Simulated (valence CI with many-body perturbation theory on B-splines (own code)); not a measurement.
# Ds79+: magnetic and hyperfine properties of the levels

Calculated by valence CI with perturbative core correlation (CI+MBPT): three valence electrons over a frozen Dirac-Fock core [Ar] 3d10, radial functions for each j: 11 s, 11 p, 9 d, 7 f, 5 g, 2 h, 1 i, with the one-electron correlation potential Σ1 (screened to all orders), the two-electron term Σ2, the three-electron term Σ3, Breit, model QED; selected single and double excitations, second order for the rest (own B-spline code, finite nucleus).

The last digits are not significant, and no measured levels were compared; by estimate large intervals hold to a few tenths of a per cent, small ones and those within an open d or f shell to about a per cent.

A/g_I is the dipole constant over the nuclear g factor μ/I (μ in nuclear magnetons, uniformly magnetised nucleus), B/Q the quadrupole constant per barn. Both hold the static response of the core; the bare values leave it out. Large factors of s and p1/2 electrons are usually good to 5 to 10 %; those of open d and f shells near neutrality can be off by tens of per cent, and small factors of p3/2, d and f electrons come from cancelling terms and can be off by a factor of two or in sign, in half-filled shells by more. B is blank for J = 1/2, where it vanishes, and for nearly pure S terms. Energies count from the lowest level.

Levels are named by their leading jj configuration (3d3/2^4 stands for four electrons in 3d with j = 3/2), which in mixed levels can hold well under half, so a name can repeat and another be missing. Letters in brackets count levels of one name in rising energy.

| Level | E (Ry) | g | A/g_I (MHz) | A/g_I bare | B/Q (MHz/b) | B/Q bare |
| --- | --- | --- | --- | --- | --- | --- |
| (4s^2 4p1/2) J=1/2 | 0.00 | 0.644 | 7920000 | 7740000 |  |  |
| (4s 4p1/2^2) J=1/2 | 15.07 | 2.022 | 1.87e+07 | 1.82e+07 |  |  |
| (4s^2 4p3/2) J=3/2 | 63.67 | 1.320 | 287000 | 276000 | 684000 | 669000 |
| (4s 4p1/2 4p3/2) J=3/2 [a] | 76.83 | 1.609 | 3370000 | 3280000 | 563000 | 551000 |
| (4s 4p1/2 4p3/2) J=5/2 | 78.00 | 1.322 | 5480000 | 5350000 | 619000 | 606000 |
| (4s 4p1/2 4p3/2) J=3/2 [b] | 79.40 | 1.017 | 729000 | 708000 | 307000 | 301000 |
| (4s 4p1/2 4p3/2) J=1/2 | 79.64 | 1.304 | -8360000 | -8170000 |  |  |
| (4s^2 4d3/2) J=3/2 | 85.75 | 0.796 | 111000 | 112000 | 135000 | 134000 |
| (4p1/2^2 4p3/2) J=3/2 | 94.41 | 1.304 | 374000 | 359000 | 644000 | 630000 |
| (4s^2 4d5/2) J=5/2 | 97.14 | 1.188 | 80100 | 80300 | 122000 | 120000 |
| (4s 4p1/2 4d3/2) J=3/2 [a] | 97.78 | 0.515 | -1320000 | -1280000 | 125000 | 123000 |
| (4s 4p1/2 4d3/2) J=5/2 | 98.92 | 1.006 | 5400000 | 5270000 | 97500 | 97000 |
| (4s 4p1/2 4d3/2) J=1/2 | 100.60 | 0.424 | -8620000 | -8400000 |  |  |
| (4s 4p1/2 4d3/2) J=3/2 [b] | 100.96 | 1.229 | 4950000 | 4840000 | 85300 | 84000 |
| (4s 4p1/2 4d5/2) J=5/2 [a] | 110.43 | 1.350 | 1550000 | 1510000 | 116000 | 114000 |
| (4s 4p1/2 4d5/2) J=7/2 | 111.38 | 1.226 | 3810000 | 3720000 | 66700 | 65200 |
| (4s 4p1/2 4d5/2) J=5/2 [b] | 112.11 | 1.033 | 105000 | 106000 | 117000 | 114000 |
| (4s 4p1/2 4d5/2) J=3/2 | 112.29 | 1.120 | -5150000 | -5020000 | 62500 | 61200 |
| (4p1/2^2 4d3/2) J=3/2 | 114.97 | 0.781 | 148000 | 145000 | 130000 | 128000 |
| (4s^2 4f5/2) J=5/2 | 119.14 | 0.845 | 23700 | 28000 | 41300 | 37100 |
| (4s^2 4f7/2) J=7/2 | 122.93 | 1.132 | 53000 | 54000 | 44500 | 37200 |
| (4p1/2^2 4d5/2) J=5/2 | 127.47 | 1.184 | -10900 | -5320 | 102000 | 100000 |
| (4s 4p1/2 4f5/2) J=5/2 [a] | 132.24 | 0.696 | -1010000 | -978000 | 38200 | 34100 |
| (4s 4p1/2 4f5/2) J=7/2 | 133.24 | 0.987 | 3780000 | 3690000 | -3510 | -6770 |
| (4s 4p1/2 4f5/2) J=5/2 [b] | 133.83 | 1.058 | 2520000 | 2460000 | 59900 | 56200 |
| (4s 4p1/2 4f5/2) J=3/2 | 133.88 | 0.650 | -5270000 | -5130000 | 4710 | 2730 |
| (4s 4p1/2 4f7/2) J=7/2 [a] | 136.28 | 1.220 | 783000 | 767000 | 34700 | 27600 |
| (4s 4p1/2 4f7/2) J=9/2 | 137.28 | 1.175 | 2970000 | 2900000 | -17200 | -23300 |
| (4s 4p1/2 4f7/2) J=7/2 [b] | 137.60 | 1.049 | 135000 | 136000 | 73400 | 66400 |
| (4s 4p1/2 4f7/2) J=5/2 | 137.80 | 1.067 | -3650000 | -3550000 | 8760 | 3740 |
| (4s 4p3/2^2) J=5/2 | 141.13 | 1.444 | 3980000 | 3880000 | 72000 | 70500 |
| (4s 4p3/2^2) J=1/2 | 143.25 | 1.961 | 1.87e+07 | 1.83e+07 |  |  |
| (4s 4p3/2^2) J=3/2 | 143.62 | 1.187 | -3390000 | -3320000 | -55000 | -53900 |
| (4p1/2^2 4f5/2) J=5/2 | 149.22 | 0.844 | 40500 | 41400 | 16600 | 12800 |
| (4p1/2^2 4f7/2) J=7/2 | 153.29 | 1.131 | 13500 | 18400 | 11900 | 5100 |
| (4p1/2 4p3/2^2) J=3/2 | 157.46 | 1.447 | -1150000 | -1130000 | 15700 | 15400 |
| (4p1/2 4p3/2^2) J=5/2 | 157.63 | 1.180 | 1930000 | 1880000 | 14600 | 14400 |
| (4p1/2 4p3/2^2) J=1/2 | 158.68 | 0.653 | 8010000 | 7810000 |  |  |
| (4s 4p3/2 4d3/2) J=3/2 [a] | 162.57 | 1.262 | 1780000 | 1740000 | 3950 | 2990 |
| (4s 4p3/2 4d3/2) J=1/2 [a] | 162.61 | 2.187 | 8500000 | 8290000 |  |  |

Time and hardware: the run behind this took 2 min of wall time on one thread of Arm Neoverse V1. The host was shared, so the time is rough.
